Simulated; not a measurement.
Start from `FC(C=S)N[SiH3]` and change one atom or group to get `FC(F)N[SiH3]`.

PBE0-D4/def2-TZVP geometries, multiplicity 1. Each molecule was computed in one conformer, which needn't be the lowest.

| property | `FC(C=S)N[SiH3]` |
| --- | --- |
| LUMO energy (ωB97M-V/def2-TZVPP) / eV | -0.34 |
| LUMO energy (PBE/def2-TZVPP) / eV | -3.44 |
| HOMO energy (PBE0/def2-TZVPP) / eV | -6.74 |
| LUMO energy (B3LYP/def2-TZVPP) / eV | -2.71 |
| LUMO energy (PBE0/def2-TZVPP) / eV | -2.52 |
| HOMO energy (B3LYP/def2-TZVPP) / eV | -6.50 |

Question: Give the same properties after the change, and the shifts. (Estimate.)

Answer: The calculation gave: 
| property | `FC(F)N[SiH3]` | shift |
| --- | --- | --- |
| LUMO energy (ωB97M-V/def2-TZVPP) / eV | 1.92 | 2.26 |
| LUMO energy (PBE/def2-TZVPP) / eV | -0.51 | 2.93 |
| HOMO energy (PBE0/def2-TZVPP) / eV | -8.02 | -1.28 |
| LUMO energy (B3LYP/def2-TZVPP) / eV | 0.08 | 2.79 |
| LUMO energy (PBE0/def2-TZVPP) / eV | 0.34 | 2.86 |
| HOMO energy (B3LYP/def2-TZVPP) / eV | -7.79 | -1.29 |

With PBE0 the HOMO falls by 1.28 eV and the LUMO rises by 2.86 eV, so the gap widens by about 4.14 eV. PBE moves the HOMO by -1.09 eV and ωB97M-V by -1.38 eV.

B3LYP here is the variant with VWN-RPA as its local correlation; programs differ in this.

Positive LUMOs are unbound, so they and the gaps depend on the basis.

Wall-clock times of runs on species here (10 to 12 atoms): PBE0-D4/def2-TZVPP single point (2 runs), 2.5 to 3.3 s each on 2 to 4 threads, plus one NVIDIA H100 GPU for one of the runs; PBE0-D4/def2-TZVP relaxation (2 runs), 30 to 56 s each on 2 to 4 threads, plus one NVIDIA H100 GPU for one of the runs. They ran on AMD EPYC 7R13 or Arm Neoverse V1. The hosts and some GPUs were shared with other jobs. The program was a development build.
